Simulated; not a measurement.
The numbers below are computed, except where a source is named.
Tb V, 61 electrons, occupied as [Xe] 4f7. Level of theory: Dirac Kohn-Sham, PBEsol, spin-unpolarised, spherical densities, point nucleus; open shells fill j = l - 1/2 first (a radial shooting solver on a logarithmic mesh with Libxc functionals).

Unscreened Slater integrals over Kohn-Sham orbitals (eV). Large and small components are both included.

\begin{tabular}{lr}
integral & value \\ \hline
F0(4f7/2,4f7/2) & 31.981 \\
F2(4f7/2,4f7/2) & 15.256 \\
F4(4f7/2,4f7/2) & 9.5805 \\
F6(4f7/2,4f7/2) & 6.8947 \\
F0(4f7/2,4f5/2) & 32.154 \\
F2(4f7/2,4f5/2) & 15.341 \\
F4(4f7/2,4f5/2) & 9.6348 \\
G2(4f7/2,4f5/2) & 15.304 \\
G4(4f7/2,4f5/2) & 9.6128 \\
G6(4f7/2,4f5/2) & 6.9185 \\
F0(4f7/2,5p3/2) & 20.000 \\
F2(4f7/2,5p3/2) & 6.8481 \\
G2(4f7/2,5p3/2) & 3.3478 \\
G4(4f7/2,5p3/2) & 2.6462 \\
F0(4f7/2,5p1/2) & 20.912 \\
G4(4f7/2,5p1/2) & 3.0298 \\
F0(4f5/2,4f5/2) & 32.330 \\
F2(4f5/2,4f5/2) & 15.429 \\
F4(4f5/2,4f5/2) & 9.6911 \\
F0(4f5/2,5p3/2) & 20.040 \\
F2(4f5/2,5p3/2) & 6.8009 \\
G2(4f5/2,5p3/2) & 3.2792 \\
G4(4f5/2,5p3/2) & 2.6001 \\
F0(4f5/2,5p1/2) & 20.957 \\
G2(4f5/2,5p1/2) & 3.8174 \\
F0(5p3/2,5p3/2) & 16.633 \\
F2(5p3/2,5p3/2) & 9.0289 \\
F0(5p3/2,5p1/2) & 17.071 \\
G2(5p3/2,5p1/2) & 9.1648 \\
F0(5p1/2,5p1/2) & 17.561 \\
\end{tabular}

The run behind this took 0.23 s of wall time on one thread (processor not recorded).
